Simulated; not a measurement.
PBE against B3LYP (VWN5) for GeH6Si2, multiplicity 1. Each level is taken at its own relaxed geometries (where no basis is named, def2-TZVP; DFT functionals carry a dispersion term only where D3 is named).

The structure compared is the lowest at B3LYP (VWN5) among those that both levels reach and that pass the checks made (modes over 15 cm⁻¹, clear bonding, no singlet with degenerate open orbitals and, where defined, T1 under 0.022 for singlets or 0.03 for open shells and <S²> within 0.1 of the pure value). Its geometry at B3LYP (VWN5):

```xyz
9

Ge     0.2572     1.7508     0.0527
Si     1.7492    -0.2100     0.0005
Si    -1.7357     0.3019     0.0022
H      1.9048    -0.5436     1.4476
H      3.1005     0.1014    -0.5335
H      1.2478    -1.4251    -0.6942
H     -1.9680     0.1128    -1.4606
H     -2.9451     0.9565     0.5653
H     -1.6107    -1.0447     0.6198
```
Charge 0, spin multiplicity 1.

| quantity | PBE | B3LYP (VWN5) | PBE − B3LYP (VWN5) |
|---|---|---|---|
| [SiH2]=[GeH][SiH3] (C1) above [SiH3][Ge][SiH3] (C2) (kcal/mol) | 0.8 | 3.4 | -2.6 |
| [SiH2]1[SiH2][GeH2]1 (C2v) above [SiH3][Ge][SiH3] (C2) (kcal/mol) | -5.4 | 0.8 | -6.1 |
| [SiH3][SiH]=[GeH2] (C1) above [SiH3][Ge][SiH3] (C2) (kcal/mol) | 3.1 | 6.7 | -3.6 |
| [SiH2]=[SiH][GeH3] (C1) above [SiH3][Ge][SiH3] (C2) (kcal/mol) | 9.1 | 13.5 | -4.4 |
| mean Si–Ge bond (Å) | 2.449 | 2.464 | -0.016 |
| mean Si–H bond (Å) | 1.503 | 1.489 | +0.014 |
| highest mode (cm⁻¹) | 2147 | 2206 | -58 |
| harmonic zero-point energy (kcal/mol) | 29.18 | 30.31 | -1.13 |

Rows whose sign PBE reverses: [SiH2]1[SiH2][GeH2]1 (C2v) above [SiH3][Ge][SiH3] (C2).

From some starts the two end differently, for example:
- [SiH3][SiH2][GeH]: PBE gives formed Ge–H (bonds: 2 Ge–H, 1 Ge–Si, 5 H–Si, 1 Si–Si) (C1 minimum); B3LYP (VWN5) gives same bonds (C1 minimum, +3.0 kcal/mol above the structure compared).
- [SiH][GeH2][SiH3]: PBE gives formed Si–Si (bonds: 2 Ge–H, 2 Ge–Si, 4 H–Si, 1 Si–Si) (C1 minimum); B3LYP (VWN5) gives same bonds (C1 minimum, +16.7 kcal/mol above the structure compared).

Energy differences are electronic, without zero-point terms. The ab initio and DFT runs are restricted. Only some starts were tried; other isomers or loose complexes may lie lower. Modes are matched by rank, not by symmetry. 

B3LYP (VWN5) is itself an approximate functional, so these are differences between two approximations. Differences are taken before rounding.
Bonds are judged by distance (1.2 times the sum of covalent radii, 1.32 for bridging hydrogen, 1.5 where pieces are held stiffly; atoms across a flat four-ring of two O, N, S or halogen bridges, and doubly bridged s-block atoms, are not joined).
